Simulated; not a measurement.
Consider the ligand exchange at the Si–C bond: `OC(O)(F)[SiH3]` + `[SiH3]SS` → `[SiH3]SS[SiH3]` + `OC(O)F`.

Computed with an electronic-structure code on PBE0-D4/def2-TZVP structures; ΔE is electronic, products minus reactants. CCSD(T)/CBS adds triple-zeta CCSD(T) − MP2 to the extrapolated MP2 energy (def2 sets, frozen cores). Functionals use def2-TZVPP. B3LYP here is the variant with VWN-RPA as its local correlation; programs differ in this. Each species was taken in one conformer, which may not be the lowest.

```json
{"level": "r2SCAN-D4", "ΔE (eV)": "-0.96"}
{"level": "B3LYP-D4", "ΔE (eV)": "-0.95"}
{"level": "PBE", "ΔE (eV)": "-0.91"}
{"level": "B3LYP", "ΔE (eV)": "-0.90"}
{"level": "HF/def2-TZVPP", "ΔE (eV)": "-1.02"}
{"level": "CCSD(T)/def2-TZVPP", "ΔE (eV)": "-0.98"}
{"level": "HF/CBS(def2)", "ΔE (eV)": "-1.01"}
{"level": "CCSD/CBS(def2)", "ΔE (eV)": "-0.98"}
```

What does CCSD(T)/CBS give? (Best estimate.)

Computed: -0.99 eV. The listed levels differ from it by 0.03, 0.04, 0.08, 0.09, -0.03, 0.01, -0.02, 0.01 eV.

Largest T1 diagnostic among the species: 0.013.

From PBE to PBE0 (25 % exact exchange), in def2-TZVPP and without D4, ΔE moves by −0.07 eV. The D4 term adds −0.05 eV with B3LYP and −0.03 eV with PBE0; it sums over pairs of atoms, weighted by their polarisabilities, and B3LYP, whose exchange is more repulsive, gets the larger term.

CCSD(T)/CBS has its own doubt, a few kJ/mol and more with outer-core shells, so smaller differences from it don't rank the levels.

Wall-clock times of runs on species here (7 to 10 atoms): PBE0-D4/def2-TZVPP single point (4 runs), 2.1 to 2.8 s each on 2 to 4 threads; PBE0-D4/def2-TZVP vibrational analysis (2 runs), 60 to 71 s each on 2 threads. They ran on various Arm Neoverse and Intel Xeon processors. The hosts were shared, so the times are rough. The program was a development build.
